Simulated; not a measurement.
All-electron atom: Po I in [Xe] 4f13 5d10 6s2 6p5 (not the ground configuration).

Method: Dirac Kohn-Sham, PBE, spin-unpolarised, spherical densities, point nucleus; open shells fill j = l - 1/2 first; computed with a radial shooting solver on a logarithmic mesh with Libxc functionals.

Energy parts (eV):
| part | energy |
|---|---|
| total | -605219.41 |
| kinetic | 711492.34 |
| electron-nucleus | -1536216.35 |
| Hartree | 230548.64 |
| exchange-correlation | -11044.04 |

Orbitals (lengths in bohr, moments of r in powers of bohr; <r^-3> diverges for s and p1/2; r(90%) holds 90 % of the orbital's charge):
orbital,occ.,eigenvalue (eV),r(90%),<r^-3>,<r^2>,<r>,small-component weight
1s1/2,2,-93135.48,0.0285,-,0.0003352,0.01553,1.03e-01
2s1/2,2,-16812.17,0.102,-,0.005015,0.06465,2.40e-02
2p1/2,2,-16157.76,0.0887,-,0.003517,0.05291,2.40e-02
2p3/2,4,-13701.06,0.101,25470,0.004696,0.06209,2.10e-02
3s1/2,2,-4099.295,0.248,-,0.03247,0.1681,8.09e-03
3p1/2,2,-3804.014,0.239,-,0.02944,0.1587,8.04e-03
3p3/2,4,-3252.039,0.263,6076,0.03573,0.1754,7.15e-03
3d3/2,4,-2771.172,0.237,1069,0.02716,0.1521,7.04e-03
3d5/2,6,-2654.702,0.243,863.2,0.02885,0.1571,6.80e-03
4s1/2,2,-969.1148,0.529,-,0.1538,0.3690,2.84e-03
4p1/2,2,-840.2131,0.536,-,0.1553,0.3693,2.74e-03
4p3/2,4,-702.1962,0.584,1530,0.1852,0.4038,2.40e-03
4d3/2,4,-493.3257,0.603,246.9,0.1899,0.4057,2.20e-03
4d5/2,6,-467.4557,0.618,194.7,0.1999,0.4165,2.11e-03
4f5/2,6,-196.1528,0.660,44.56,0.2092,0.4200,1.77e-03
4f7/2,7,-190.0138,0.669,42.16,0.2149,0.4257,1.73e-03
5s1/2,2,-181.5779,1.13,-,0.7162,0.7999,8.16e-04
5p1/2,2,-135.5165,1.21,-,0.8051,0.8459,7.29e-04
5p3/2,4,-107.1398,1.33,311.2,0.9726,0.9297,6.19e-04
5d3/2,4,-41.4392,1.65,36.84,1.417,1.111,4.36e-04
5d5/2,6,-37.6648,1.71,28.44,1.512,1.147,4.11e-04
6s1/2,2,-18.7308,2.88,-,4.432,1.982,1.46e-04
6p1/2,2,-8.6001,3.58,-,6.633,2.405,9.69e-05
6p3/2,3,-5.7820,4.19,28.65,8.923,2.781,7.12e-05

The highest occupied level is 6p3/2 at -5.782 eV. The density falls to 0.001 e/bohr^3 at r = 4.67 bohr. Summed over all electrons, <r^2> = 77.24 bohr^2, which gives a Langevin (diamagnetic) susceptibility term of -61.2 x 10^-6 cm^3/mol.

Run time: the run behind this took 0.36 s of wall time on one thread (processor not recorded).
